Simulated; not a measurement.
Values are calculated unless marked as measured or tabulated.
Species: Fe4+. Configuration: [Ar] 3d4.

Level of theory: scalar-relativistic Kohn-Sham, exchange-only LDA, spin-unpolarised, spherical densities, finite nucleus; Fermi nuclear charge, rms radius 3.7377 fm (a radial shooting solver on a logarithmic mesh with Libxc functionals).

Energy parts (eV):
| part | energy |
|---|---|
| total | -34395.718 |
| kinetic | 34834.267 |
| electron-nucleus | -81103.307 |
| Hartree | 13219.253 |
| exchange | -1345.931 |

Orbitals (lengths in bohr, moments of r in powers of bohr; <r^-3> diverges for s and p1/2):
[
 {"orbital": "1s", "occ.": "2", "eigenvalue (eV)": "-7041.209", "<r>": "0.05856", "<r^-3>": "-"},
 {"orbital": "2s", "occ.": "2", "eigenvalue (eV)": "-877.4701", "<r>": "0.2676", "<r^-3>": "-"},
 {"orbital": "2p", "occ.": "6", "eigenvalue (eV)": "-757.4412", "<r>": "0.2359", "<r^-3>": "479.6"},
 {"orbital": "3s", "occ.": "2", "eigenvalue (eV)": "-150.0356", "<r>": "0.7972", "<r^-3>": "-"},
 {"orbital": "3p", "occ.": "6", "eigenvalue (eV)": "-115.9498", "<r>": "0.8311", "<r^-3>": "63.92"},
 {"orbital": "3d", "occ.": "4", "eigenvalue (eV)": "-61.8333", "<r>": "0.9238", "<r^-3>": "6.324"},
 {"orbital": "4s", "occ.": "0", "eigenvalue (eV)": "-42.5828", "<r>": "2.082", "<r^-3>": "-"},
 {"orbital": "4p", "occ.": "0", "eigenvalue (eV)": "-34.3308", "<r>": "2.325", "<r^-3>": "9.618"},
 {"orbital": "4d", "occ.": "0", "eigenvalue (eV)": "-22.6066", "<r>": "2.980", "<r^-3>": "0.9104"},
 {"orbital": "4f", "occ.": "0", "eigenvalue (eV)": "-14.7995", "<r>": "3.908", "<r^-3>": "0.04425"}
]

The highest occupied level is 3d at -61.833 eV. For comparison, the ionisation energy in NIST's Atomic Spectra Database is 75.0 eV (semi-empirical). In exact Kohn-Sham theory the highest level is minus the ionisation energy, but local and semilocal functionals leave it too shallow, through self-interaction and a potential that decays too fast; potentials with the right tail come closer. Summed over all electrons, <r^2> = 11.13 bohr^2, which gives a Langevin (diamagnetic) susceptibility term of -8.81 x 10^-6 cm^3/mol.

Beside tabulated values, note that spin-unpolarised runs miss the spin-polarisation part of the exchange energy of open shells.

The run behind this took 0.08 s (wall time) on one thread (processor not recorded).
